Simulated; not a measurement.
Two structures of CH6ClOSi (charge -1), closed shell, reached by relaxing down either side of one saddle point (PBE0-D4/def2-TZVPD). Energies are electronic, without zero-point energy. Program: an electronic-structure code. Basis: def2-TZVPPD and def2-QZVPPD. Cores are frozen in the correlated methods. Extrapolation: Hartree–Fock as exp(−7.88 √X), correlation as X^−2.97. First:

Cl1  (-2.522, -0.889, 0.120)
C2  (-0.956, -0.285, 0.804)
Si3  (0.385, 0.094, -0.624)
O4  (1.414, 0.550, 0.686)
H5  (-1.219, 0.603, 1.384)
H6  (-0.627, -1.062, 1.499)
H7  (-0.573, 1.026, -1.350)
H8  (1.597, 0.458, -1.608)
H9  (0.259, -1.313, -1.189)
H10  (2.242, 0.817, 0.279)
(Å)

Second:

Cl1  (0.670, -2.477, 0.280)
C2  (-0.066, 0.746, 0.713)
Si3  (-0.163, -0.043, -1.019)
O4  (0.312, 0.011, 1.842)
H5  (0.609, 1.609, 0.576)
H6  (-1.067, 1.187, 0.862)
H7  (-0.606, 1.225, -1.747)
H8  (1.103, -0.375, -1.722)
H9  (-1.281, -0.974, -1.316)
H10  (0.490, -0.909, 1.532)
(Å)

(1) Which bonds change from the first to the second?

(2) Give the saddle point's structure and its height above each. (Judge from chemistry; the value comes from the calculation.)

T1 diagnostic: at most 0.018.

## Answers

(1) [CH₆ClOSi ([OH][SiH3][CH2][Cl])]⁻ → [CH₆OSi ([OH][CH2][SiH3]) + Cl]⁻; bonds formed: C2–O4; bonds broken: Cl1–C2, Si3–O4.

(2) Computed: 24.25 kcal/mol above the first and 40.00 kcal/mol above the second (CCSD(T) at an estimated basis limit (MP2 extrapolated from triple and quadruple zeta, plus CCSD(T) − MP2 in triple zeta)).
```xyz
10
angstrom
Cl -2.3198 -1.6197 0.7260
C -0.4745 -0.1264 0.7290
Si 0.2116 0.0881 -0.9751
O 1.0041 1.1072 0.6551
H -1.1476 0.5972 1.1584
H -0.0400 -0.8147 1.4368
H 0.0198 1.4373 -1.5885
H 1.5815 -0.4914 -1.1874
H -0.5821 -0.7718 -1.9398
H 1.7469 0.5943 0.9858
```

Labels in which every atom is bracketed show which atoms are joined, not bond orders.

For scale, one of the runs: CCSD(T)/def2-TZVPPD, 278 basis functions, launched by `dft run in.yaml --threads 8 --pin off --events-out ev --progress --plain --max-ram 19148MiB`. The run took 50 s on 8 CPU threads of a Oxide Virtual Turin-like (shared host), with 7.5 GiB of host memory at its peak.
